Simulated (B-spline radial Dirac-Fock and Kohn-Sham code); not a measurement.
## Compton profile of At²⁷⁺

System: At²⁷⁺, configuration [Kr] 4d10 4f12.

Input file task.json (cfg lists n, l and occupation; rrms is the nuclear radius in fm):

```json
{"items": [{
  "Z": 85,
  "q": 27,
  "cfg": [[1, 0, 2], [2, 0, 2], [2, 1, 6], [3, 0, 2], [3, 1, 6], [3, 2, 10], [4, 0, 2], [4, 1, 6], [4, 2, 10], [4, 3, 12]],
  "A": 210,
  "rrms": 5.5391,
  "do": ["scatter"],
  "s": [0.0, 0.05, 0.1, 0.15, 0.2, 0.25, 0.3, 0.35, 0.4, 0.45, 0.5, 0.6, 0.7, 0.8, 0.9, 1.0, 1.1, 1.2, 1.4, 1.6, 1.8, 2.0, 2.5, 3.0, 3.5, 4.0, 5.0, 6.0],
  "pz": [0, 0.1, 0.14, 0.2, 0.28, 0.4, 0.56, 0.79, 1.1, 1.6, 2.2, 3.1, 4.4, 6.2, 8.7, 12.0, 17.0, 24.0, 34.0, 49.0, 68.0],
  "hv_scatter": [1000, 2000, 8047.8, 17479.3, 20000, 50000, 100000, 200000]
}]}
```

Launch: `python xray_run.py task.json out`

Level of theory: the impulse approximation on Dirac-Fock orbitals of the configuration average with a finite nucleus; a radial finite-basis atomic code. pz is in atomic units of momentum; subshell profiles are per electron, for a selection of subshells; open shells are spread over both j values by their weights.

```tsv
pz	J total	J 2s1/2	J 4f5/2	J 4f7/2
0	2.864	0.0299	0.0513	0.0518
0.56	2.856	0.0299	0.0513	0.0518
0.79	2.848	0.0298	0.0513	0.0518
1.1	2.832	0.0298	0.0513	0.0518
1.6	2.795	0.0296	0.0513	0.0518
2.2	2.731	0.0294	0.0513	0.0518
3.1	2.591	0.0288	0.0511	0.0516
4.4	2.295	0.0278	0.0495	0.0500
6.2	1.780	0.0259	0.0427	0.0428
8.7	1.157	0.0226	0.0274	0.0272
12	0.6916	0.0177	0.0119	0.0115
17	0.3696	0.0108	0.00280	0.00267
24	0.1783	0.00439	0.000383	0.000355
34	0.07636	0.00118	3.03e-05	2.70e-05
49	0.02839	0.000724	1.34e-06	1.11e-06
68	0.01128	0.000611	< 1e-6	< 1e-6
```

J(0) = 2.864. The 4d5/2 subshell gives the largest part, 14 %.

Mean momentum ⟨p⟩ by subshell (a.u.): 1s1/2 96.3, 2s1/2 34.3, 2p1/2 44.9, 2p3/2 37.7, 3s1/2 17.2, 3p1/2 20.5, 3p3/2 18.4, 3d3/2 22.1, 3d5/2 21.4, 4s1/2 9.23, 4p1/2 10.4, 4p3/2 9.56, 4d3/2 10.7, 4d5/2 10.5, 4f5/2 11.4, 4f7/2 11.3.

Values without a named source are computed, but for edge energies of neutral atoms, which are taken from tables.
